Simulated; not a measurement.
Reactions of CH3Cl2InO (`C[O][In]([Cl])[Cl]`).

Program: an electronic-structure code. Geometries: PBE0-D4/def2-TZVP. ΔE: electronic, gas phase. CBS: MP2 limit from def2 TZ/QZ plus the TZ coupled-cluster correction, frozen cores. This one scheme is used for every species. Elements past krypton have def2 core potentials. For Br, In outer-core shells are correlated without core-valence functions, which leaves a few kJ/mol of doubt a bond. Scalar relativity is left out up to krypton. One conformer a species, not always the lowest.

Problem. Order these by ΔE at CCSD(T)/CBS, lowest first. (Best estimate.)
A. `C[O][In]([Cl])[Cl]` + HBr → `[Cl][In]([Cl])[Br]` + CH₃OH
B. `C[O][In]([Cl])[Cl]` + CH₄ → `C[O][In]([CH3])[Cl]` + HCl
C. `C[O][In]([Cl])[Cl]` + HBr → `C[O][In]([Cl])[Br]` + HCl
D. `C[O][In]([Cl])[Cl]` + `C[Si](O)(O)F` → `CO[Si](C)(O)F` + `[OH][In]([Cl])[Cl]`
E. `C[O][In]([Cl])[Cl]` + H–F → `C[O][In]([F])[Cl]` + HCl

Solution. A (-1.10 eV), C (-0.23 eV), D (-0.04 eV), E (+0.67 eV), B (+1.14 eV).

Largest T1 diagnostic: 0.016, for `C[O][In]([F])[Cl]`.

Wall-clock times of runs on species here: PBE0-D4/def2-TZVP vibrational analysis (11 runs), 1.2 s to 2.4 min each. They ran on 2 to 4 threads of AMD EPYC 7R13 or Arm Neoverse V1 (where recorded), plus one NVIDIA H100 GPU for 2 of the runs. Some shared hosts and GPUs; development build.
